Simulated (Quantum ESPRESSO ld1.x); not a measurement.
All-electron atom: the curium ion Cm20+ in [Xe] 4f14 5d6 6s2 (not the ground configuration). All-electron calculation, Dirac Kohn-Sham, BLYP, spin-unpolarised, spherical densities, point nucleus; open shells are shared between the two j in proportion to 2j + 1. Program: ld1.x of Quantum ESPRESSO 7.5.

Normalised radial functions P(r) = r R(r) (large component), r in bohr:

| r | 5d3/2 | 5d5/2 |
|---|---|---|
| 0.0007925 | 0.0001 | 0.0000 |
| 0.0009079 | 0.0001 | 0.0000 |
| 0.001049 | 0.0001 | 0.0000 |
| 0.001201 | 0.0002 | 0.0000 |
| 0.001376 | 0.0002 | 0.0001 |
| 0.001589 | 0.0003 | 0.0001 |
| 0.001821 | 0.0004 | 0.0001 |
| 0.002086 | 0.0005 | 0.0002 |
| 0.002409 | 0.0007 | 0.0003 |
| 0.00276 | 0.0010 | 0.0004 |
| 0.003188 | 0.0013 | 0.0006 |
| 0.003652 | 0.0018 | 0.0008 |
| 0.004185 | 0.0025 | 0.0012 |
| 0.004833 | 0.0035 | 0.0018 |
| 0.005537 | 0.0048 | 0.0026 |
| 0.006343 | 0.0066 | 0.0038 |
| 0.007326 | 0.0092 | 0.0057 |
| 0.008393 | 0.0127 | 0.0081 |
| 0.009616 | 0.0174 | 0.0116 |
| 0.01111 | 0.0242 | 0.0169 |
| 0.01272 | 0.0330 | 0.0239 |
| 0.01458 | 0.0449 | 0.0335 |
| 0.01683 | 0.0616 | 0.0476 |
| 0.01929 | 0.0826 | 0.0655 |
| 0.0221 | 0.1097 | 0.0893 |
| 0.02552 | 0.1464 | 0.1222 |
| 0.02924 | 0.1896 | 0.1618 |
| 0.0335 | 0.2418 | 0.2106 |
| 0.03868 | 0.3063 | 0.2724 |
| 0.04432 | 0.3740 | 0.3390 |
| 0.05118 | 0.4483 | 0.4146 |
| 0.05864 | 0.5137 | 0.4844 |
| 0.06718 | 0.5644 | 0.5431 |
| 0.07759 | 0.5877 | 0.5794 |
| 0.08889 | 0.5656 | 0.5736 |
| 0.1018 | 0.4867 | 0.5139 |
| 0.1176 | 0.3318 | 0.3798 |
| 0.1347 | 0.1197 | 0.1844 |
| 0.1544 | -0.1397 | -0.0653 |
| 0.1783 | -0.4284 | -0.3555 |
| 0.2043 | -0.6635 | -0.6056 |
| 0.234 | -0.8053 | -0.7756 |
| 0.2703 | -0.7994 | -0.8101 |
| 0.3096 | -0.6196 | -0.6711 |
| 0.3547 | -0.2803 | -0.3666 |
| 0.4097 | 0.1972 | 0.0900 |
| 0.4694 | 0.6746 | 0.5679 |
| 0.5378 | 1.0823 | 0.9960 |
| 0.621 | 1.3491 | 1.2998 |
| 0.7115 | 1.4017 | 1.3917 |
| 0.8217 | 1.2587 | 1.2832 |
| 0.9414 | 0.9966 | 1.0397 |
| 1.079 | 0.6927 | 0.7391 |
| 1.246 | 0.4048 | 0.4425 |
| 1.427 | 0.2081 | 0.2330 |
| 1.635 | 0.0902 | 0.1036 |
| 1.888 | 0.0302 | 0.0358 |
| 2.163 | 0.0086 | 0.0105 |
| 2.478 | 0.0019 | 0.0024 |
| 2.862 | 0.0003 | 0.0004 |
| 3.279 | 0.0000 | 0.0000 |

5d3/2: eigenvalue -530.60 eV, 2 radial nodes at r = 0.144, 0.387 bohr, <r> = 0.722 bohr, 90 % of the charge inside 1.03 bohr. 5d5/2: eigenvalue -516.88 eV, 2 radial nodes at r = 0.149, 0.399 bohr, <r> = 0.740 bohr, 90 % of the charge inside 1.05 bohr.

Cost: the run behind this took 0.84 s of wall time on one thread of Intel Xeon at 2.6 GHz. The host was shared with other jobs.
